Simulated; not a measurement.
Species: Cr. Configuration: [Ar] 3d5 4s1.

Calculated with a radial shooting solver on a logarithmic mesh with Libxc functionals: non-relativistic Kohn-Sham, PBE, spin-polarised, spherical densities, point nucleus; open shells are filled with parallel spins first.

Energy parts (eV):
total: -28414.970
kinetic: 28391.341
electron-nucleus: -67542.064
Hartree: 12056.416
exchange-correlation: -1320.663

Orbitals (lengths in bohr, moments of r in powers of bohr):
| orbital | occ. | eigenvalue (eV) | <1/r> | <r> |
|---|---|---|---|---|
| 1s up | 1 | -5832.626 | 23.52 | 0.06419 |
| 1s down | 1 | -5832.623 | 23.52 | 0.06419 |
| 2s up | 1 | -657.1404 | 4.975 | 0.2962 |
| 2s down | 1 | -655.5050 | 4.984 | 0.2957 |
| 2p up | 3 | -558.1114 | 4.920 | 0.2612 |
| 2p down | 3 | -556.8781 | 4.928 | 0.2607 |
| 3s up | 1 | -73.3151 | 1.547 | 0.9106 |
| 3s down | 1 | -68.9012 | 1.543 | 0.9118 |
| 3p up | 3 | -45.9178 | 1.418 | 0.9699 |
| 3p down | 3 | -41.5361 | 1.413 | 0.9729 |
| 4s up | 1 | -4.3634 | 0.3860 | 3.366 |
| 3d up | 5 | -3.8138 | 0.9813 | 1.462 |

The highest occupied level is 3d up at -3.814 eV. Spin moment in Bohr magnetons: 6. Virial ratio -V/T = 2.00083. For comparison, the ionisation energy in NIST's Atomic Spectra Database is 6.767 eV (measured). In exact Kohn-Sham theory the highest level is minus the ionisation energy, but local and semilocal functionals leave it too shallow, through self-interaction and a potential that decays too fast; potentials with the right tail come closer. The density falls to 0.001 e/bohr^3 at r = 4.41 bohr. The electron density at the nucleus is 9324 e/bohr^3. The spin density at the nucleus is 2.361 e/bohr^3 (1s 0.022, 2s -1.315, 3s 0.352, 4s 3.302), a Fermi contact field of 124 T.

The run behind this needed 0.1 s on one thread (processor not recorded).
